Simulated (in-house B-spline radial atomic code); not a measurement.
# Binding energies in Ru

NIST's tabulated ground configuration is [Kr] 4d7 5s1; each binding energy is the energy of the ion with one electron taken from that subshell, relaxed, less that of the parent. Level of theory: Dirac-Hartree-Fock, average of configuration, Fermi nucleus of rms radius 4.4809 fm; calculated with an all-electron radial atomic-structure program (B-spline basis). Energies include first-order Breit, QED and recoil terms.

```
subshell  X-ray name  binding energy (eV)  -ε (eV)  relaxation (eV)
   2p1/2          L2               2976.6   3019.0             36.5
   2p3/2          L3               2847.6   2887.3             35.6
   3p1/2          M2                494.5    509.7             14.4
   3p3/2          M3                  472    486.6             14.1
   4p1/2          N2                56.84    61.05             4.12
   4p3/2          N3                53.51    57.47             3.92
      4d        N4,5                 8.15    10.39             2.26
      5s          O1                 5.93     6.07             0.13
```

Relaxation = -ε minus the binding energy without Breit, QED and recoil terms.

Cost: 26 timed runs behind this took 1.2 to 2.4 s of wall time each (median 1.5 s), on one thread (processor not recorded).
